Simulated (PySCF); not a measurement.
Electrostatic solvation of a mixed set.

Computed with PySCF at CAM-B3LYP/def2-SVPD, non-relativistic, each on one gas-phase PBE0-D3(BJ)/def2-SVP geometry that isn't relaxed in the solvent. The solvent is an IEF-PCM continuum (van der Waals radii × 1.2). Specific hydrogen bonds and non-electrostatic terms are outside this model. Spin–orbit coupling is left out although an atom past zinc is present.

Task: Order them by E(solvent) − E(gas) in dichloromethane (ε = 8.93), most negative first (kJ/mol).
A. `[CH2:1]=[CH:2][CH2:3][SeH:4]` with C1–C2–C3–Se4 -117°, C2–C3–Se4–H 58°
B. `[CH:1]#[C:2][CH2:3][C@H:4]([CH3:5])[SeH:6]` with C2–C3–C4–C5 61°, C3–C4–Se6–H 58°
C. `[SeH:1][CH:2]1[CH2:3][CH2:4]1` with H–Se1–C2–C3 142°

Result: B (-16.7), A (-11.4), C (-9.1).

```
           SMILES  charge  ΔE (kJ/mol)  polarisation term (kJ/mol)  HOMO shift (eV)  dipole gas (D)  dipole solvent (D)  atoms  lowest singlet, gas (eV)  lowest singlet, solvent (eV)
C#CC[C@H](C)[SeH]       0        -16.7                       -19.0            -0.09            1.53                2.08     14                      4.89                          5.00
        C=CC[SeH]       0        -11.4                       -12.7            -0.03            1.21                1.59     10                      4.75                          4.87
       [SeH]C1CC1       0         -9.1                       -10.3            -0.06            1.47                1.90     10                      4.94                          5.06
```

The polarisation term is half the interaction of the solute with the induced surface charges. Singlets are vertical TDDFT energies (frozen core, non-equilibrium response), the lowest in each medium.

Timing: 6 timed runs behind this (TDDFT CAM-B3LYP/def2-SVPD; inputs of 10 to 14 atoms) needed 20 s to 2.3 min of wall time each (median 47 s), on one thread (processor not recorded).
